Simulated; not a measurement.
Computed with an electronic-structure code on PBE0-D4/def2-TZVP structures; ΔE is electronic, products minus reactants. CBS: MP2 limit from def2 TZ/QZ plus the TZ coupled-cluster correction, frozen cores. This one scheme is used for every species. DFT in def2-TZVPP. B3LYP here is the variant with VWN-RPA as its local correlation; programs differ in this. For Ga, Ge outer-core shells are correlated without core-valence functions, which leaves a few kJ/mol of doubt a bond. Scalar relativity is left out up to krypton. One conformer a species, not always the lowest.

Reaction (formal exchange of groups at a Ga–C bond): `[GaH2][CH]1C[CH2][GeH2]1` + `[NH2][AlH2]` → `[NH2][AlH][GaH2]` + `C1[CH2][GeH2][CH2]1`

```csv
level,ΔE (kcal/mol),difference from CCSD(T)/CBS
PBE-D4,-6.6,-3.3
r2SCAN-D4,-5.3,-2.0
B3LYP-D4,-5.2,-1.9
ωB97X-V,-5.0,-1.7
ωB97M-V,-4.5,-1.2
PBE,-8.1,-4.8
PBE0,-7.8,-4.5
B3LYP,-7.6,-4.3
HF/def2-TZVPP,-7.5,-4.2
MP2/def2-TZVPP,-1.2,2.1
CCSD/def2-TZVPP,-4.7,-1.4
CCSD(T)/def2-TZVPP,-3.9,-0.6
MP2/def2-QZVPP,-0.9,2.4
SCS-MP2/def2-QZVPP,-2.2,1.1
HF/CBS(def2),-7.5,-4.2
CCSD/CBS(def2),-4.1,-0.8
CCSD(T)/CBS,-3.3,0
```

Largest T1 diagnostic among the species: 0.013.

The D4 term adds +2.4 kcal/mol with B3LYP and +1.3 kcal/mol with PBE0; it sums over pairs of atoms, weighted by their polarisabilities, and B3LYP, whose exchange is more repulsive, gets the larger term. In def2-TZVPP, CCSD(T) changes the Hartree–Fock value by +3.5 kcal/mol (the triples alone add +0.8 kcal/mol) and MP2 changes it by +6.2 kcal/mol.

CCSD(T)/CBS has its own doubt, a few kJ/mol and more with outer-core shells, so smaller differences from it don't rank the levels.

Wall-clock times of runs on species here (6 to 14 atoms): PBE-D4/def2-TZVPP single point (4 runs), 1.7 to 3.1 s each on 2 to 4 threads, plus one NVIDIA H100 GPU for one of the runs; CCSD(T)/def2-QZVPP single point, 77 s on 2 threads. They ran on various AMD EPYC and Arm Neoverse processors (where recorded). Some hosts and some GPUs were shared, so the times are rough. The program was a development build.
